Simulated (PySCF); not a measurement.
Gas-phase reaction: 4 H2SiO + C4H10 (isobutane) ⇌ Si(OH)3OCH3 + 3 H2CSiH2

Method: PySCF energies plus ideal-gas RRHO corrections (1 bar). † marks an energy on the PBE0/def2-TZVP geometry and frequencies; other levels use their own. MP2 freezes the core. All species are closed-shell singlets. No R ln 2 is added for the mirror-image form of Si(OH)3OCH3. H2SiO, Si(OH)3OCH3, H2CSiH2: computed as isolated molecules; such fragments, hydroxides, amides, oligomers or adducts are transient or little studied in the gas. MP2 isn't extrapolated to the basis-set limit; its ΔH°(298 K) is -135.3 kJ in def2-SVP and -149.3 kJ in def2-TZVPP. The harmonic model lacks anharmonicity and excited electronic states, which grow with temperature; levels with a mode under 35 cm⁻¹ are left out. Internal rotation in C4H10 (isobutane), Si(OH)3OCH3 is treated as a harmonic vibration of one conformer, which makes the entropy rough.

```tsv
level	ΔE electronic, kJ	ΔH°(298 K), kJ	ΔS°(298 K), J/K	ΔG°(1200 K), kJ
MP2/def2-SVP†	-141	-135	-120	-21
MP2/def2-TZVPP†	-155	-149	-120	-35
PBE/def2-SVP	-175	-169	-114	-61
PBE/def2-TZVP†	-157	-151	-120	-37
ωB97M-V/def2-TZVP†	-194	-188	-120	-74
ωB97X-V/def2-TZVP†	-178	-172	-120	-58
```
ΔH° is lowest at ωB97M-V/def2-TZVP† and highest at MP2/def2-SVP†. No reference value is set beside these.
